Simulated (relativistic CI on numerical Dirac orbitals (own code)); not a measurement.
**Forbidden lines of Fr³⁴⁺**

Computed by Dirac-Coulomb-Breit CI, separate exchange-only KLI orbitals for each configuration, a model potential for QED, unscaled Slater integrals (own radial code, finite nucleus).

Configuration list (outside the closed core [Ar] 3d10): 4s²4p⁶4d¹⁰4f⁷, 4s²4p⁶4d⁹4f⁸, 4s²4p⁶4d¹⁰4f⁶5s, 4s²4p⁶4d¹⁰4f⁵5s², 4s²4p⁶4d¹⁰4f⁶5p, 4s²4p⁵4d¹⁰4f⁸, 4s4p⁶4d¹⁰4f⁸, 4s²4p⁶4d¹⁰4f⁶6s, 4p⁶4d¹⁰4f⁹. Levels of other configurations are missing.

```csv
λ vac (nm),Lower,Upper,Type,A (s⁻¹),gf,Branching (%)
61.883,4s²4p⁶4d¹⁰4f⁷ ⁸S°7/2 [1],4s²4p⁶4d¹⁰4f⁷ ⁶P°5/2 [18],M1,5.05e+03,1.74e-06,35.9
74.061,4s²4p⁶4d¹⁰4f⁷ ⁸S°7/2 [1],4s²4p⁶4d¹⁰4f⁷ ⁴D°7/2 [12],M1,4.73e+03,3.11e-06,54.2
78.192,4s²4p⁶4d¹⁰4f⁷ ⁸S°7/2 [1],4s²4p⁶4d¹⁰4f⁷ ⁶I°9/2 [11],M1,1.45e+03,1.33e-06,53.4
95.468,4s²4p⁶4d¹⁰4f⁷ ⁸S°7/2 [2],4s²4p⁶4d¹⁰4f⁷ ⁶P°5/2 [18],M1,4.39e+03,3.60e-06,31.2
98.958,4s²4p⁶4d¹⁰4f⁷ ⁸S°7/2 [1],4s²4p⁶4d¹⁰4f⁷ ⁶I°7/2 [5],M1,1.49e+03,1.75e-06,21.1
99.072,4s²4p⁶4d¹⁰4f⁷ ⁶P°5/2 [3],4s²4p⁶4d¹⁰4f⁷ ⁶G°7/2 [33],M1,1.82e+03,2.15e-06,12.6
102.06,4s²4p⁶4d¹⁰4f⁷ ⁸S°7/2 [2],4s²4p⁶4d¹⁰4f⁷ ⁴F°9/2 [15],M1,8.67e+02,1.35e-06,20.1
102.51,4s²4p⁶4d¹⁰4f⁷ ⁸S°7/2 [1],4s²4p⁶4d¹⁰4f⁷ ⁴H°9/2 [4],M1,1.94e+03,3.05e-06,54.0
105.07,4s²4p⁶4d¹⁰4f⁷ ⁴H°9/2 [4],4s²4p⁶4d¹⁰4f⁷ ⁶G°7/2 [33],M1,5.59e+03,7.40e-06,38.6
108.95,4s²4p⁶4d¹⁰4f⁷ ⁸S°7/2 [1],4s²4p⁶4d¹⁰4f⁷ ⁶P°5/2 [3],M1,1.21e+04,1.29e-05,96.2
114.79,4s²4p⁶4d¹⁰4f⁷ ⁸S°7/2 [2],4s²4p⁶4d¹⁰4f⁷ ⁴G°5/2 [13],M1,4.23e+03,5.01e-06,55.5
127.50,4s²4p⁶4d¹⁰4f⁷ ⁶I°17/2 [6],4s²4p⁶4d¹⁰4f⁷ ⁴N°19/2 [28],M1,2.05e+03,9.97e-06,88.1
127.92,4s²4p⁶4d¹⁰4f⁷ ⁸S°7/2 [2],4s²4p⁶4d¹⁰4f⁷ ⁴D°7/2 [12],M1,3.14e+03,6.16e-06,36.0
128.65,4s²4p⁶4d¹⁰4f⁷ ⁶P°5/2 [3],4s²4p⁶4d¹⁰4f⁷ ⁶D°3/2 [23],M1,7.48e+03,7.42e-06,75.3
129.72,4s²4p⁶4d¹⁰4f⁷ ⁶I°17/2 [6],4s²4p⁶4d¹⁰4f⁷ ⁴I°15/2 [27],M1,1.51e+03,6.09e-06,43.9
130.50,4s²4p⁶4d¹⁰4f⁷ ⁴H°9/2 [4],4s²4p⁶4d¹⁰4f⁷ ⁴F°7/2 [25],M1,1.87e+03,3.82e-06,48.0
136.63,4s²4p⁶4d¹⁰4f⁷ ⁶I°11/2 [8],4s²4p⁶4d¹⁰4f⁷ ⁴G°9/2 [31],M1,1.51e+03,4.21e-06,58.9
143.24,4s²4p⁶4d¹⁰4f⁷ ⁶P°5/2 [3],4s²4p⁶4d¹⁰4f⁷ ⁶P°5/2 [18],M1,3.50e+03,6.46e-06,24.9
144.72,4s²4p⁶4d¹⁰4f⁷ ⁴H°9/2 [4],4s²4p⁶4d¹⁰4f⁷ ⁶I°11/2 [21],M1,3.03e+03,1.14e-05,64.9
145.38,4s²4p⁶4d¹⁰4f⁷ ⁶I°13/2 [9],4s²4p⁶4d¹⁰4f⁷ ⁴L°13/2 [32],M1,4.51e+03,2.00e-05,75.1
159.80,4s²4p⁶4d¹⁰4f⁷ ⁶I°13/2 [9],4s²4p⁶4d¹⁰4f⁷ ⁴I°15/2 [27],M1,1.43e+03,8.78e-06,41.6
174.04,4s²4p⁶4d¹⁰4f⁷ ⁶I°9/2 [11],4s²4p⁶4d¹⁰4f⁷ ⁴G°9/2 [29],M1,3.54e+03,1.61e-05,57.3
174.59,4s²4p⁶4d¹⁰4f⁷ ⁴H°9/2 [4],4s²4p⁶4d¹⁰4f⁷ ⁴F°9/2 [15],M1,1.48e+03,6.78e-06,34.4
175.91,4s²4p⁶4d¹⁰4f⁷ ⁸S°7/2 [1],4s²4p⁶4d¹⁰4f⁷ ⁸S°7/2 [2],M1,5.34e+03,1.98e-05,100.0
176.67,4s²4p⁶4d¹⁰4f⁷ ⁶I°11/2 [8],4s²4p⁶4d¹⁰4f⁷ ⁶I°13/2 [24],M1,1.26e+03,8.24e-06,53.6
177.68,4s²4p⁶4d¹⁰4f⁷ ⁶I°7/2 [5],4s²4p⁶4d¹⁰4f⁷ ⁶I°7/2 [16],M1,9.12e+03,3.45e-05,83.8
190.93,4s²4p⁶4d¹⁰4f⁷ ⁶I°17/2 [6],4s²4p⁶4d¹⁰4f⁷ ⁶I°17/2 [17],M1,4.55e+03,4.47e-05,95.6
191.66,4s²4p⁶4d¹⁰4f⁷ ⁶P°5/2 [3],4s²4p⁶4d¹⁰4f⁷ ⁴G°5/2 [13],M1,3.14e+03,1.04e-05,41.2
226.22,4s²4p⁶4d¹⁰4f⁷ ⁸S°7/2 [2],4s²4p⁶4d¹⁰4f⁷ ⁶I°7/2 [5],M1,5.57e+03,3.42e-05,78.7
245.69,4s²4p⁶4d¹⁰4f⁷ ⁸S°7/2 [2],4s²4p⁶4d¹⁰4f⁷ ⁴H°9/2 [4],M1,1.65e+03,1.49e-05,46.0
```

Terms are leading LS components. Brackets give the number of a level in order of energy, since labels repeat. The list gives strong lines, with weight on those to low levels, among the lowest 400 of 8566 levels, so that lines to higher ones, which can be the strongest, are missing. Levels whose partners in the same complex of configurations lie outside the list can be far off, and so can their lines. Rates are taken at the computed energies, electric ones in the length gauge.

At this charge energies of transitions that change n are usually good to better than 1 %, and those within a shell (Δn = 0) to a few per cent. Terms inside the open d or f shell come out 10 to 20 % too wide with unscaled integrals.

LS names give the leading component of a level, which can be under half, so a name can repeat, a term be missing and a line seem to break the LS rules.

Time and hardware: the calculation behind this took 20 s (wall time) on one thread (processor not recorded).
